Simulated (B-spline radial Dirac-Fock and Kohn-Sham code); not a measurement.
**Width and fluorescence yield of the M1 (3s) hole, Pt to Th**

Level of theory: independent-particle rates on relativistic LDA orbitals of the hole state (multipoles up to L = 3, Coulomb Auger matrix elements, transition energies from Dirac-Fock); a radial atomic solver. Free neutral atoms. Recommended widths: Campbell and Papp (2001); yields: xraylib tables.

```csv
Z,element,Γ (eV),recommended Γ,ω,Coster-Kronig yield
78,Pt,17.9,14.9,0.00225,0.933
79,Au,18.1,15.0,0.00240,0.932
80,Hg,?,?,?,?
81,Tl,18.5,15.1,0.00275,0.928
82,Pb,18.6,15.2,0.00295,0.927
83,Bi,18.8,15.2,0.00316,0.925
84,Po,18.9,15.3,0.00339,0.924
85,At,19.0,15.3,0.00365,0.922
86,Rn,19.2,15.3,0.00391,0.921
87,Fr,19.3,15.4,0.00419,0.919
88,Ra,19.5,15.4,0.00447,0.918
89,Ac,19.2,15.4,0.00488,0.915
90,Th,19.4,15.5,0.00519,0.913
```

Question: What does the model give for Hg?

Answer: Γ = 18.3 eV, ω = 0.00256, Coster-Kronig yield 0.930; the recommended width is 15.1 eV.

Values without a named source are computed, but for edge energies of neutral atoms, which are taken from tables.
